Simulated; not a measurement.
Isoelectronic series with 12 electrons, each ion in its NIST ground configuration. Calculated with a radial shooting solver on a logarithmic mesh with Libxc functionals: scalar-relativistic Kohn-Sham, SCAN, spin-polarised, spherical densities, finite nucleus; meta-GGA in the generalised Kohn-Sham scheme; Fermi nuclear charge, rms radius of each element as measured or else 0.836 A^(1/3) + 0.57 fm. Total energies (hartree) and mean radii <r> (bohr):

ion,configuration,E (hartree),3s,2p,2s
Gd52+,[Ne] 3s2,-8407.3517,0.2203,0.08079,0.09175
Hf60+,[Ne] 3s2,-10895.8809,0.1901,0.07044,0.07918
Hg68+,[Ne] 3s2,-13786.4918,0.1660,0.06220,0.06897
Ra76+,[Ne] 3s2,-17127.0298,0.1461,0.05546,0.06042
Cm84+,[Ne] 3s2,-20983.9135,0.1292,0.04984,0.05308

Timing: 5 timed runs behind this needed 0.09 s of wall time each, on one thread (processor not recorded).
